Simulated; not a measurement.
Pa11+, 80 electrons, occupied as [Hg]. Method: Dirac Kohn-Sham, PBE, spin-unpolarised, spherical densities, point nucleus; computed with a radial shooting solver on a logarithmic mesh with Libxc functionals.

Normalised radial functions P(r) = r R(r) (large component), r in bohr:

r,4f7/2,5p1/2,5d5/2
0.001967,0.0000,0.0462,0.0001
0.002624,0.0000,0.0617,0.0002
0.003472,0.0000,0.0824,0.0005
0.00463,0.0000,0.1116,0.0011
0.006127,0.0000,0.1498,0.0024
0.008171,0.0001,0.2010,0.0052
0.01081,0.0004,0.2623,0.0110
0.01431,0.0011,0.3300,0.0225
0.01908,0.0032,0.3915,0.0454
0.02525,0.0084,0.4154,0.0859
0.03367,0.0222,0.3590,0.1557
0.04455,0.0540,0.1833,0.2560
0.05942,0.1263,-0.1231,0.3806
0.07862,0.2671,-0.4449,0.4749
0.104,0.5134,-0.5756,0.4532
0.1387,0.8904,-0.2869,0.2124
0.1836,1.3185,0.3419,-0.2202
0.2448,1.6605,0.8170,-0.6279
0.324,1.7079,0.5267,-0.6237
0.4321,1.3950,-0.4710,-0.0485
0.5717,0.8846,-1.3054,0.7487
0.7564,0.4143,-1.3521,1.2225
1.009,0.1284,-0.7869,1.0899
1.335,0.0254,-0.2717,0.6139
1.78,0.0025,-0.0480,0.2041
2.356,0.0001,-0.0041,0.0380
3.142,0.0000,-0.0001,0.0029
4.157,0.0000,0.0000,0.0001

4f7/2: eigenvalue -500.76 eV, 0 radial nodes, <r> = 0.364 bohr, 90 % of the charge inside 0.565 bohr. 5p1/2: eigenvalue -388.70 eV, 3 radial nodes at r = 0.0535, 0.159, 0.382 bohr, <r> = 0.706 bohr, 90 % of the charge inside 1.00 bohr. 5d5/2: eigenvalue -241.16 eV, 2 radial nodes at r = 0.161, 0.440 bohr, <r> = 0.889 bohr, 90 % of the charge inside 1.28 bohr.

The run behind this took 0.19 s on one thread (processor not recorded).
